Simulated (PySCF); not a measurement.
H$_{3}$AlS$_{2}$ (SMILES [SH][AlH][SH]), singlet, geometry from GFN2-xTB (such geometries of metal compounds can be far from the true shape); DF-MP2/cc-pVDZ (PySCF).

This input is right and runs as meant.

The PySCF input:
```python
from pyscf import gto, scf, mp

mol = gto.Mole()
mol.atom = '''
    Al   -0.478742   -0.313917    0.287557
    H    -1.621652   -1.063339    0.974047
    S     1.542903   -0.611876    1.059245
    H     1.080320   -1.447295    1.987968
    S    -0.978387    0.982036   -1.398322
    H    -2.267276    0.668992   -1.275020
'''
mol.basis = 'cc-pvdz'
mol.charge = 0
mol.spin = 0
mol.verbose = 4
mol.build()

mf = scf.RHF(mol)
mf = mf.density_fit(auxbasis='def2-universal-jkfit')
mf.kernel()

pt = mp.MP2(mf, frozen=15)
pt.kernel()
print('E(MP2) = %.10f' % pt.e_tot)
```

It converges to -1039.14802 Eh.

Edit:
```diff
-pt = mp.MP2(mf, frozen=15)
+pt = mp.MP2(mf)
 pt.kernel()
```

Task: Predict the outcome of the edited job.

Result: frozen was left out, so core electrons are correlated in a valence basis. The run ends without an error, but with the wrong result: -1039.16822 Eh against -1039.14802 Eh for the correct input (-12.67 kcal/mol). Signs: MP2 correlation energy -0.3499 Eh in place of -0.3297 Eh.

Edit:
```diff
-pt = mp.MP2(mf, frozen=15)
-pt.kernel()
+pt = mp.MP2(mf)
+pt.kernel(15)
 print('E(MP2) = %.10f' % pt.e_tot)
```

Task: What happens when this is run?

Result: The core count was passed to kernel() in place of the constructor. The run ends without an error, but with the wrong result: -1039.16822 Eh against -1039.14802 Eh for the correct input (-12.67 kcal/mol). Signs: MP2 correlation energy -0.3499 Eh in place of -0.3297 Eh.

Edit:
```diff
-pt = mp.MP2(mf, frozen=15)
+pt = mp.MP2(mf)
 pt.kernel()
+pt.frozen = 15
 print('E(MP2) = %.10f' % pt.e_tot)
```

Task: What happens when this is run?

Result: frozen was set behind kernel(). The run ends without an error, but with the wrong result: -1039.16822 Eh against -1039.14802 Eh for the correct input (-12.67 kcal/mol). Signs: MP2 correlation energy -0.3499 Eh in place of -0.3297 Eh.

Edit:
```diff
-pt = mp.MP2(mf, frozen=15)
+pt = mp.MP2(mf, frozen=[1, 2, 3, 4, 5, 6, 7, 8, 9, 10, 11, 12, 13, 14, 15])
 pt.kernel()
```

Task: What does the program do after this edit?

Result: The frozen orbitals were listed from 1, but PySCF counts from 0. The run ends without an error, but with the wrong result: -1039.10639 Eh against -1039.14802 Eh for the correct input (26.13 kcal/mol). Signs: MP2 correlation energy -0.2881 Eh in place of -0.3297 Eh.
